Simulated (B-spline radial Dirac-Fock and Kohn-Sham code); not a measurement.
X-ray lines that fill the 3d3/2 vacancy in Fr⁺

System: the Fr⁺ ion in the configuration [Xe] 4f14 5d10 6s2 6p6.

The run's input, task.json:

```json
{"items": [{
  "Z": 87,
  "q": 1,
  "cfg": [[1, 0, 2], [2, 0, 2], [2, 1, 6], [3, 0, 2], [3, 1, 6], [3, 2, 10], [4, 0, 2], [4, 1, 6], [4, 2, 10], [4, 3, 14], [5, 0, 2], [5, 1, 6], [5, 2, 10], [6, 0, 2], [6, 1, 6]],
  "A": 223,
  "rrms": 5.6951,
  "do": ["binding", "quiet", "decay"],
  "holes": ["K", "L1", "L2", "L3", "M1", "M2", "M3", "M4", "M5", "N1", "N2", "N3", "N4", "N5", "N6", "N7"]
}]}
```

Launch: `python xray_run.py task.json out`

Model: one-electron (LDA, Dirac) transition rates at Dirac-Fock energies. Program: a B-spline atomic structure program.

```tsv
line	multipole	energy (eV)	rate (s⁻¹)	share (%)
Mζ2 (M4-N2)	E1	2122.6	7.37e+12	3.95
M4-N3	E1	2290.6	7.09e+11	0.380
Mβ (M4-N6)	E1	2873.2	1.76e+14	94.6
M4-O2	E1	2951.1	1.58e+12	0.845
M4-O3	E1	2986.7	1.51e+11	0.0811
M4-P2	E1	3119.4	2.40e+11	0.129
```

The listed lines hold 100.0 % of the radiative rate. The radiative width is 0.123 eV in the length form and 0.124 eV in the velocity form; the two differ because the transition energies are not eigenvalue differences of the potential that gave the orbitals.

Values without a named source are computed, but for edge energies of neutral atoms, which are taken from tables.
